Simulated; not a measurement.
Reactions of H6O3Si2, SMILES `O[SiH2][SiH](O)O`.

Computed with an electronic-structure code on PBE0-D4/def2-TZVP structures; ΔE is electronic, products minus reactants. CCSD(T)/CBS is the MP2 limit (def2-TZVPP, def2-QZVPP) plus CCSD(T) − MP2 in def2-TZVPP, frozen cores. This one scheme is used for every species, atoms too. DFT in def2-TZVPP. Open shells (•) are unrestricted, without spin–orbit coupling. Spin–orbit coupling would lower the free atoms: a little for Cl. def2 core potentials past Kr. For Ge, In, W outer-core shells are correlated without core-valence functions, so the limit isn't a true one: a few kJ/mol of doubt a bond, and 10 to 20 or more in all where bonds break to atoms. Scalar relativity is left out up to krypton. Each species was taken in one conformer, which may not be the lowest.

| reaction | CCSD(T)/CBS(def2) (kJ/mol) |
| --- | --- |
| `O[SiH2][SiH](O)O` + `C[O][GeH]([OH])[F]` → `CO[SiH](O)[SiH2]O` + `[OH][GeH]([OH])[F]` | ? |
| `O[SiH2][SiH](O)O` + `[OH][W]([OH])([F])([F])=[S]` → `O[SiH](O)[SiH2]F` + `[OH][W]([OH])([OH])([F])=[S]` | -16 |
| `O[SiH2][SiH](O)O` + Cl• → `O[SiH][SiH](O)O`• + HCl | -53 |
| `O[SiH2][SiH](O)O` + SiH₄ → `O[SiH](O)[SiH2][SiH3]` + H₂O | 67 |
| `O[SiH2][SiH](O)O` → `O[SiH2]O` + `O[SiH]` | 166 |
| `O[SiH2][SiH](O)O` + NH₃ → `N[SiH](O)[SiH2]O` + H₂O | 40 |
| `O[SiH2][SiH](O)O` + H₂ → `O[SiH](O)[SiH3]` + H₂O | 57 |
| `O[SiH2][SiH](O)O` + H–F → `O[SiH2][SiH](O)F` + H₂O | -43 |
| `O[SiH2][SiH](O)O` + `C[CH2][InH][SH]` → `O[SiH2][SiH2]O` + `C[CH](O)[InH][SH]` | ? |
| `O[SiH2][SiH](O)O` + `O[SiH2]CCl` → `O[SiH](O)CCl` + `O[SiH2][SiH2]O` | ? |

**Question.** Fill in the missing values. (An estimate is asked.)

**Answer.** The program gave: `O[SiH2][SiH](O)O` + `C[O][GeH]([OH])[F]` → `CO[SiH](O)[SiH2]O` + `[OH][GeH]([OH])[F]`: +4.0 kJ/mol; `O[SiH2][SiH](O)O` + `C[CH2][InH][SH]` → `O[SiH2][SiH2]O` + `C[CH](O)[InH][SH]`: +209.5 kJ/mol; `O[SiH2][SiH](O)O` + `O[SiH2]CCl` → `O[SiH](O)CCl` + `O[SiH2][SiH2]O`: -3.4 kJ/mol.

Largest T1 diagnostic: 0.022, for `[OH][W]([OH])([OH])([F])=[S]`.

Wall times of runs on species here (2 to 14 atoms): PBE0-D4/def2-TZVPP single point (25 runs), 0.05 to 11 s each on 2 to 4 threads, plus one NVIDIA H100 GPU for 2 of the runs; PBE0-D4/def2-TZVP vibrational analysis (19 runs), 0.15 s to 3.6 min each on 2 to 4 threads, plus one NVIDIA H100 GPU for one of the runs. They ran on various AMD EPYC, Arm Neoverse and Intel Xeon processors (where recorded). Some hosts and some GPUs were shared with other jobs. The program was a development build.
